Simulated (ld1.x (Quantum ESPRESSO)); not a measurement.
**Ge (Z = 32): excitation energies, all-electron against TM**

Ge, norm-conserving Troullier–Martins (Kleinman–Bylander form), made with ld1.x (Quantum ESPRESSO) 7.5 (PBE, scalar-relativistic). Core [Ne] 3s2, reference 3p6 3d10 4s2 4p2. Waves: 4s (bound): rc 1.30 bohr; 3p (bound): rc 0.75 bohr; 3d (bound): rc 0.80 bohr. Local part: all-electron potential smoothed inside 1.10 bohr (lloc = -1). Core correction: Bessel-smoothed model core, default radius (core density twice the valence density).

Occupied shells without a wave of their own: 4p. They enter only through the test configuration that unscreens the potential, and ld1.x also counts them in the model core charge.

Energies are relative to the spin-unpolarised reference configuration 3p6 3d10 4s2 4p2; without spin polarisation the order of configurations can differ from experiment.

ld1.x takes every shell without a wave as core, so the model core holds the 4p electrons as well and exchange and correlation see them twice. This cancels in the reference configuration, but the file is broken for other ones, and its errors say nothing about a proper core correction.

```csv
valence configuration,charge,ΔE all-electron (eV),error AE − PS (meV)
3p6 3d10 4s2 4p1,+1,7.444,-9.2
3p6 3d10 4s2 4p0,+2,22.883,-210
3p6 3d10 4s1 4p0,+3,57.674,-620
3p6 3d9 4s2 4p2,+1,38.686,-250
3p6 3d10 4s2 4p2.3,-0.3,-0.884,-25
3p6 3d10 4s2 4p1.5,+0.5,2.802,+15
3p6 3d10 4s1 4p3,0,7.972,-86
```

Levels in the configuration 3p6 3d9 4s2 4p2:

| level | all-electron (eV) | pseudo (eV) |
| --- | --- | --- |
| 3p | -135.648 | -136.243 |
| 3d | -48.710 | -49.213 |
| 4s | -22.734 | -22.696 |
| 4p | -13.179 | -13.172 |

Note: ghost state, extra bound levels that the all-electron valence spectrum of the same l lacks: s at -59.1 eV. A true bound ghost makes a file unfit for plane-wave use.

The run behind this needed 1.3 s of wall time on one thread (processor not recorded).
